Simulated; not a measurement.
Reactions of Cl₃FHf (`[F][Hf]([Cl])([Cl])[Cl]`).

Calculated with an electronic-structure code (gas phase, PBE0-D4/def2-TZVP geometries, no zero-point term in ΔE). CCSD(T)/CBS is the MP2 limit (def2-TZVPP, def2-QZVPP) plus CCSD(T) − MP2 in def2-TZVPP, frozen cores. This one scheme is used for every species. Functionals use def2-TZVPP. Elements past krypton have def2 core potentials. For Ga, Hf, Mo outer-core shells are correlated without core-valence functions, which leaves a few kJ/mol of doubt a bond. Scalar relativity is left out up to krypton. Each species was taken in one conformer, which may not be the lowest.

```json
{"reaction": "`[F][Hf]([Cl])([Cl])[Cl]` + `C[N](C)[Ga]([OH])[Cl]` → `C[N](C)[Hf]([F])([Cl])[Cl]` + `[OH][Ga]([Cl])[Cl]`", "MP2/CBS(def2) (kJ/mol)": "9", "B2PLYP (kJ/mol)": "6", "r2SCAN-D4 (kJ/mol)": "5", "ωB97M-V (kJ/mol)": "5", "CCSD(T)/CBS(def2) (kJ/mol)": "10"}
{"reaction": "`[F][Hf]([Cl])([Cl])[Cl]` + `[NH2][Mo]([NH2])(=[S])=[S]` → `[NH2][Hf]([Cl])([Cl])[Cl]` + `[NH2][Mo]([F])(=[S])=[S]`", "MP2/CBS(def2) (kJ/mol)": "53", "B2PLYP (kJ/mol)": "49", "r2SCAN-D4 (kJ/mol)": "47", "ωB97M-V (kJ/mol)": "48", "CCSD(T)/CBS(def2) (kJ/mol)": "50"}
{"reaction": "`[F][Hf]([Cl])([Cl])[Cl]` + `CC(C)N` → `CC(C)[NH][Hf]([Cl])([Cl])[Cl]` + H–F", "MP2/CBS(def2) (kJ/mol)": "75", "B2PLYP (kJ/mol)": "102", "r2SCAN-D4 (kJ/mol)": "101", "ωB97M-V (kJ/mol)": "98", "CCSD(T)/CBS(def2) (kJ/mol)": "84"}
{"reaction": "`[F][Hf]([Cl])([Cl])[Cl]` + H₂O → `[OH][Hf]([Cl])([Cl])[Cl]` + H–F", "MP2/CBS(def2) (kJ/mol)": "29", "B2PLYP (kJ/mol)": "38", "r2SCAN-D4 (kJ/mol)": "42", "ωB97M-V (kJ/mol)": "37", "CCSD(T)/CBS(def2) (kJ/mol)": "33"}
```

Largest T1 diagnostic: 0.025, for `[NH2][Mo]([NH2])(=[S])=[S]`.

Wall times of runs on species here (2 to 16 atoms): CCSD(T)/def2-QZVPP single point (2 runs), 0.75 to 1.4 s each on 2 threads; PBE0-D4/def2-TZVP vibrational analysis (11 runs), 0.8 s to 3.8 min each on 2 to 5 threads, plus one NVIDIA H100 GPU for 2 of the runs. They ran on various AMD EPYC, Arm Neoverse and Intel Xeon processors (where recorded). Some hosts and some GPUs were shared with other jobs. The program was a development build.
